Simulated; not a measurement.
Pu II, configuration [Rn] 5f4 7p3 (not the ground configuration).

All-electron calculation, scalar-relativistic Kohn-Sham, PBE, spin-polarised, spherical densities, finite nucleus; open shells are filled with parallel spins first (spin-orbit coupling, left out, can overturn this in heavy ions); Fermi nuclear charge, rms radius 5.8948 fm. Program: a radial shooting solver on a logarithmic mesh with Libxc functionals.

Energy parts (hartree):
| part | energy |
|---|---|
| total | -29548.2976 |
| kinetic | 35017.1563 |
| electron-nucleus | -74973.6609 |
| Hartree | 10897.9813 |
| exchange-correlation | -489.7744 |

Orbitals (lengths in bohr, moments of r in powers of bohr):
orbital,occ.,eigenvalue (hartree),<r^2>,<r>
1s up,1,-4490.636,0.0002464,0.01323
1s down,1,-4490.636,0.0002464,0.01323
2s up,1,-847.3219,0.003670,0.05549
2s down,1,-847.3212,0.003670,0.05549
2p up,3,-699.2615,0.003317,0.05200
2p down,3,-699.2606,0.003317,0.05200
3s up,1,-216.0413,0.02350,0.1432
3s down,1,-216.0244,0.02350,0.1432
3p up,3,-175.1313,0.02540,0.1479
3p down,3,-175.1135,0.02540,0.1479
3d up,5,-140.6711,0.02119,0.1347
3d down,5,-140.6572,0.02119,0.1347
4s up,1,-56.32327,0.1079,0.3094
4s down,1,-56.31194,0.1080,0.3094
4p up,3,-42.96097,0.1266,0.3340
4p down,3,-42.95147,0.1266,0.3340
4d up,5,-29.87578,0.1378,0.3462
4d down,5,-29.86531,0.1378,0.3461
4f up,7,-16.15967,0.1353,0.3404
4f down,7,-16.14312,0.1353,0.3403
5s up,1,-13.23512,0.4570,0.6396
5s down,1,-13.17946,0.4554,0.6385
5p up,3,-9.05973,0.5821,0.7204
5p down,3,-8.98659,0.5794,0.7187
5d up,5,-4.75046,0.7995,0.8397
5d down,5,-4.65987,0.7957,0.8374
6s up,1,-2.54759,2.118,1.379
6s down,1,-2.45446,2.147,1.388
6p up,3,-1.49347,3.122,1.670
6p down,3,-1.42137,3.186,1.687
5f up,4,-0.84223,1.823,1.235
5f down,0,-0.74663,1.882,1.251
7p up,3,-0.32675,19.13,4.156

The highest occupied level is 7p up at -8.891 eV. The configuration is held as typed, so some empty levels lie below it. The electron density at the nucleus is 8.026e+06 e/bohr^3 (large components only).

The run behind this took 0.43 s of wall time on one thread (processor not recorded).
